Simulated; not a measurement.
Values are calculated unless marked as measured or tabulated.
Ru4+, configuration [Ar] 3d10 4s2 4p5.5 4d4 5s0.5 (fractional occupations, a model configuration).

Level of theory: Dirac Kohn-Sham, XLYP, spin-unpolarised, spherical densities, point nucleus; open shells fill j = l - 1/2 first (a radial shooting solver on a logarithmic mesh with Libxc functionals).

Energy parts (Ry):
| part | energy |
|---|---|
| total | -9055.74606 |
| kinetic | 9425.12885 |
| electron-nucleus | -21743.14081 |
| Hartree | 3527.90355 |
| exchange-correlation | -265.63765 |

Orbitals (lengths in bohr, moments of r in powers of bohr; <r^-3> diverges for s and p1/2):
| orbital | occ. | eigenvalue (Ry) | <r^2> | <r^-3> | small-component weight |
|---|---|---|---|---|---|
| 1s1/2 | 2 | -1616.210 | 0.001509 | - | 2.59e-02 |
| 2s1/2 | 2 | -235.9311 | 0.02495 | - | 5.35e-03 |
| 2p1/2 | 2 | -218.3413 | 0.01875 | - | 5.36e-03 |
| 2p3/2 | 4 | -208.7111 | 0.02010 | 2803 | 5.16e-03 |
| 3s1/2 | 2 | -44.95051 | 0.1855 | - | 1.46e-03 |
| 3p1/2 | 2 | -38.12912 | 0.1821 | - | 1.41e-03 |
| 3p3/2 | 4 | -36.49355 | 0.1918 | 483.1 | 1.35e-03 |
| 3d3/2 | 4 | -24.41877 | 0.1746 | 72.21 | 1.24e-03 |
| 3d5/2 | 6 | -24.09979 | 0.1776 | 68.50 | 1.23e-03 |
| 4s1/2 | 2 | -9.56209 | 1.126 | - | 3.64e-04 |
| 4p1/2 | 2 | -7.47665 | 1.302 | - | 3.18e-04 |
| 4p3/2 | 3.5 | -7.20710 | 1.367 | 79.89 | 3.05e-04 |
| 4d3/2 | 4 | -4.00633 | 2.107 | 8.122 | 2.05e-04 |
| 4d5/2 | 0 | -3.97117 | 2.139 | 7.684 | 2.02e-04 |
| 4f5/2 | 0 | -1.45269 | 9.087 | 0.2083 | 4.42e-05 |
| 4f7/2 | 0 | -1.45217 | 9.099 | 0.2071 | 4.41e-05 |
| 5s1/2 | 0.5 | -2.99965 | 6.161 | - | 8.59e-05 |
| 5p1/2 | 0 | -2.45604 | 7.737 | - | 7.10e-05 |
| 5p3/2 | 0 | -2.40852 | 8.024 | 14.20 | 6.90e-05 |
| 5d3/2 | 0 | -1.62643 | 13.11 | 1.545 | 4.93e-05 |
| 5d5/2 | 0 | -1.61970 | 13.22 | 1.476 | 4.91e-05 |

The highest occupied level is 5s1/2 at -40.812 eV. The configuration is held as typed, so some empty levels lie below it. The density falls to 0.001 e/bohr^3 at r = 3.32 bohr. Summed over all electrons, <r^2> = 24.59 bohr^2, which gives a Langevin (diamagnetic) susceptibility term of -19.5 x 10^-6 cm^3/mol.

Timing: the calculation behind this took 0.2 s of wall time on one thread (processor not recorded).
